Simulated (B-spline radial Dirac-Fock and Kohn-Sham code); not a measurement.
ΔSCF core binding energies without Breit or QED terms, calculated with a radial finite-basis atomic code.

A sound run for curium as Cm⁶⁺ in the configuration 1s2 2s2 2p6 3s2 3p6 3d10 4s2 4p6 4d10 4f14 5s2 5p6 5d10 5f4 6s2 6p6: The ground state converged in 10 iterations, with total energy -31317.51326 Ha, virial ratio 1.79870 and highest orbital energy -88.26 eV. ΔSCF binding energies: K (1s) 129178.2 eV, L3 (2p3/2) 19131.1 eV, M5 (3d5/2) 4113.8 eV.

A second run, with one unsound setting: The ground state converged in 9 iterations, with total energy -28246.25050 Ha, virial ratio 1.98254 and highest orbital energy -76.57 eV. ΔSCF binding energies: K (1s) 125709.0 eV, L3 (2p3/2) 20249.2 eV, M5 (3d5/2) 4842.6 eV.

```
iter   energy (Ha)        error
   1   -28025.95459954  1.37e+01
   2   -28235.72396111  5.22e+00
   3   -28244.74173775  1.92e+00
   4   -28246.01888710  7.21e-01
   5   -28246.23964349  1.73e-01
   6   -28246.25048511  5.62e-03
   7   -28246.25049769  3.48e-05
   8   -28246.25049769  3.44e-06
   9   -28246.25049769  2.68e-07
```

Problem. Which fault fits the second run best?
A. mesh too coarse
B. functional not served
C. damping too heavy
D. tolerance below the noise

Solution. A. The input had h = 1.3: h is too large to resolve the orbitals.
